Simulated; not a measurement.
CH₇B₃O (relaxed from a model of B3H7(CO), whose bonding it doesn't keep). Total charge 0; singlet. Geometry PBE0-D4/def2-SVP.

Cartesian coordinates in Å:
```
B 0.770 0.895 -0.053
B -0.381 0.086 -1.115
H 0.793 0.653 -1.359
B -0.554 -0.132 0.702
C 0.063 -1.487 1.056
O 0.519 -2.487 1.313
H -0.425 0.573 1.685
H 0.603 2.077 0.117
H 1.818 0.409 0.314
H -1.249 0.774 -1.590
H -0.223 -1.028 -1.570
H -1.736 -0.333 0.499
```

B3LYP takes the VWN-RPA correlation.

**Question.** Estimate the orbital energies around the gap (eV) with r2SCAN-D4/def2-TZVP, B3LYP-D4/def2-TZVP, PBE0-D4/def2-SVP, PBE0-D4/def2-TZVP, PBE0-D4/def2-TZVPD.

**Answer.** 
| orbital | r2SCAN-D4/def2-TZVP | B3LYP-D4/def2-TZVP | PBE0-D4/def2-SVP | PBE0-D4/def2-TZVP | PBE0-D4/def2-TZVPD |
| --- | --- | --- | --- | --- | --- |
| HOMO−13 | -180.17 | -183.46 | -184.66 | -184.35 | -184.36 |
| HOMO−12 | -31.88 | -33.12 | -33.58 | -33.83 | -33.83 |
| HOMO−11 | -18.09 | -19.08 | -19.39 | -19.57 | -19.57 |
| HOMO−10 | -15.88 | -16.89 | -17.15 | -17.33 | -17.33 |
| HOMO−9 | -14.53 | -15.67 | -15.97 | -16.03 | -16.04 |
| HOMO−8 | -13.52 | -14.59 | -14.97 | -14.92 | -14.92 |
| HOMO−7 | -13.38 | -14.47 | -14.85 | -14.80 | -14.80 |
| HOMO−6 | -11.88 | -12.75 | -12.95 | -13.09 | -13.09 |
| HOMO−5 | -11.43 | -12.29 | -12.48 | -12.57 | -12.58 |
| HOMO−4 | -9.09 | -9.91 | -10.06 | -10.13 | -10.13 |
| HOMO−3 | -9.03 | -9.79 | -9.91 | -9.99 | -9.99 |
| HOMO−2 | -8.77 | -9.62 | -9.73 | -9.82 | -9.82 |
| HOMO−1 | -8.45 | -9.17 | -9.31 | -9.36 | -9.37 |
| HOMO | -7.72 | -8.59 | -8.66 | -8.75 | -8.75 |
| LUMO | -2.76 | -2.22 | -1.89 | -1.93 | -1.95 |
| LUMO+1 | -2.75 | -2.19 | -1.87 | -1.89 | -1.91 |
| LUMO+2 | -0.45 | 0.01 | 0.36 | 0.20 | 0.02 |
| LUMO+3 | 0.78 | 0.51 | 1.99 | 0.81 | 0.09 |
| LUMO+4 | 1.71 | 1.55 | 2.97 | 1.82 | 0.66 |
| LUMO+5 | 1.76 | 1.57 | 3.30 | 1.83 | 0.82 |

Wall time of the runs with 12 atoms in the input: PBE0-D4/def2-SVP single point, 0.7 s; B3LYP-D4/def2-TZVP single point, 1.4 s; PBE0-D4/def2-TZVP single point, 1.4 s; r2SCAN-D4/def2-TZVP single point, 2.1 s; PBE0-D4/def2-TZVPD single point, 2.4 s. They ran on 4 threads of Arm Neoverse V2. Launch command: `dft run in.yaml --threads 4 --pin off --events-out ev --progress --plain --max-ram 3916MiB`. Each time covers all that its run computed. The hosts were shared with other jobs. The program was a development build.
